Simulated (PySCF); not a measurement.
Input for PySCF:
```python
from pyscf import gto, scf, dft

mol = gto.M(
    atom='''
C    -0.74134480    2.70764954   -0.13138883
O     0.08288275    1.55676876    0.03888895
Si   -0.00018666   -0.00012972   -0.00036092
O     1.27315413   -0.85519734    0.28185957
C     2.65468481   -0.70194695    0.59916505
O    -1.35521901   -0.70150624   -0.32290310
C    -1.91367944   -2.00557167   -0.46569038
H    -1.76008710    2.43681533   -0.39725625
H    -0.73429349    3.26119541    0.80686588
H    -0.29799489    3.31539997   -0.91936458
H     2.92959563    0.34476500    0.70301109
H     2.83785412   -1.23143511    1.53348060
H     3.23107694   -1.16218244   -0.20258873
H    -2.69702564   -2.11386226    0.28364450
H    -2.34819599   -2.06926013   -1.46268203
H    -1.16282244   -2.78092662   -0.33533620
''',
    basis='sto-3g',
    charge=1,
    verbose=4,
)

mf = dft.RKS(mol)
mf.xc = 'camb3lyp'
mf.kernel()
```

Q: What does this run give for the HOMO energy, total energy, Mulliken (on the basis functions themselves) charges in atom order, number of basis functions, HOMO-LUMO gap?

A: 
| Item | Result |
|---|---|
| HOMO energy | -12.19 eV |
| total energy | -626.6247 Eh |
| Mulliken (on the basis functions themselves) charges in atom order | C1 -0.12, O2 -0.36, Si3 1.28, O4 -0.36, C5 -0.12, O6 -0.36, C7 -0.12, H8 0.12, H9 0.13, H10 0.13, H11 0.12, H12 0.13, H13 0.13, H14 0.13, H15 0.13, H16 0.12 |
| number of basis functions | 48 |
| HOMO-LUMO gap | 10.72 eV |
